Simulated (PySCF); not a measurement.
## Two structures, one formula

The two ends of one reaction step of CH₃BClF, singlet (PBE0-D4/def2-TZVP).

A:

```xyz
7
angstrom
B -0.3826 -0.6025 -0.4009
Cl 0.1636 -0.9914 -2.0291
C 0.2815 0.5247 0.4355
H 1.3354 0.2853 0.6090
F -1.3809 -1.3258 0.0683
H -0.2079 0.6718 1.3989
H 0.2761 1.4673 -0.1185
```

B:

```xyz
7
angstrom
B -1.1403 -0.3125 0.3937
Cl 1.8267 -0.8932 -1.7334
C -0.1626 0.6626 0.4858
H 1.0016 -0.3383 -0.8718
F -2.0078 -1.2370 0.2706
H 0.5856 0.6362 1.2695
H -0.2163 1.5687 -0.1065
```

Program: PySCF 2.14 with density fitting (its default auxiliary sets; JK sets also for MP2 and CCSD(T)). Basis: def2-TZVPP. Cores are frozen in the correlated methods. B3LYP uses VWN-RPA correlation.

(1) Which structure is lower at CCSD(T), and by how much? (Judge from chemistry; the value comes from the calculation.)

T1 diagnostic: at most 0.012.

## Answers

(1) The calculation gives: A, by 75.70 kcal/mol (electronic energy, against the other). By their contacts, A is CH₃BClF ([CH3][B]([F])[Cl]) and B is a complex of CH₂BF ([CH2][B][F]) + HCl.

All methods give the same order:

```json
{"method": "SPW92", "E(B) − E(A) (kcal/mol)": "75.10"}
{"method": "PBE-D4", "E(B) − E(A) (kcal/mol)": "71.97"}
{"method": "r2SCAN-D4", "E(B) − E(A) (kcal/mol)": "75.25"}
{"method": "PBE0-D4", "E(B) − E(A) (kcal/mol)": "75.88"}
{"method": "B3LYP-D4", "E(B) − E(A) (kcal/mol)": "72.27"}
{"method": "BHLYP-D4", "E(B) − E(A) (kcal/mol)": "76.74"}
{"method": "wB97M-V", "E(B) − E(A) (kcal/mol)": "75.14"}
{"method": "HF", "E(B) − E(A) (kcal/mol)": "78.19"}
{"method": "MP2", "E(B) − E(A) (kcal/mol)": "76.63"}
{"method": "CCSD", "E(B) − E(A) (kcal/mol)": "76.31"}
{"method": "CCSD(T)", "E(B) − E(A) (kcal/mol)": "75.70"}
```

Labels in which every atom is bracketed show which atoms are joined, not bond orders.

For scale, one of the runs: CCSD(T)/def2-TZVPP, 177 basis functions, launched by `OMP_NUM_THREADS=4 python run.py`. The run took 4.2 min on 4 CPU threads of an Arm Neoverse V1 (shared host), with 1.8 GiB of host memory at its peak.
